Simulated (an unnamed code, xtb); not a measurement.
# Relative energy of two isomers of C4H9NOSe

Structure a: `CC[Se]CC(N)=O`, a singlet. Structure b: `C[C@H]([SeH])CC(N)=O`, a singlet. Both are isolated molecules in the gas phase, relaxed with B3LYP/def2-SVP; each stands in its lowest conformer found.

Question: Estimate E(b) − E(a) at the level CCSD(T)/def2-SVP + ΔMP2/def2-TZVPP.

Answer: Too close to call at this level: CCSD(T)/def2-SVP + ΔMP2/def2-TZVPP gives E(b) − E(a) = −1.50 kJ/mol.

How the difference moves with the method:

| level | geometry | E(b) − E(a) (kJ/mol) | departure from the last row (kJ/mol) | job, with rough time for the two |
| --- | --- | --- | --- | --- |
| B3LYP/def2-SVP | B3LYP/def2-SVP | −4.40 | −2.90 | optimisation, 5.3 min |
| HF/def2-SVP | B3LYP/def2-SVP | −13.15 | −11.65 | part of the CCSD(T) run |
| MP2/def2-SVP | B3LYP/def2-SVP | −13.37 | −11.87 | part of the CCSD(T) run |
| CCSD(T)/def2-SVP | B3LYP/def2-SVP | −15.62 | −14.12 | single point |
| CCSD(T)/def2-SVP + ΔMP2/def2-TZVPP | B3LYP/def2-SVP | −1.50 |  | single point, 3 min |

As drawn, b has 1 C–C, 1 Se–H in place of 1 C–Se, 1 C–H.

The largest departure from CCSD(T)/def2-SVP + ΔMP2/def2-TZVPP is that of CCSD(T)/def2-SVP, 14.12 kJ/mol. Levels run at GFN2-xTB geometries aren't shown. The last row adds to CCSD(T) the change of the MP2 difference between the two basis sets, here +14.12 kJ/mol, a large step that makes the value less sure.

With thermal terms from frequencies at re-optimised GFN2-xTB minima (ideal gas, soft modes damped towards free rotors, one conformer each, 298.15 K, 1 atm): on the last row, ΔE + ΔZPE = −6.79, ΔH = −8.12, ΔG = −3.78 kJ/mol.

The correlated steps freeze 15 core orbitals; the filled d shell of Se is correlated, in a basis made for valence electrons. Mirror images aren't counted in ΔG. Programs: unnamed code, xtb 6.7.1; the last row on 4 threads of Arm Neoverse V1 on a shared host.
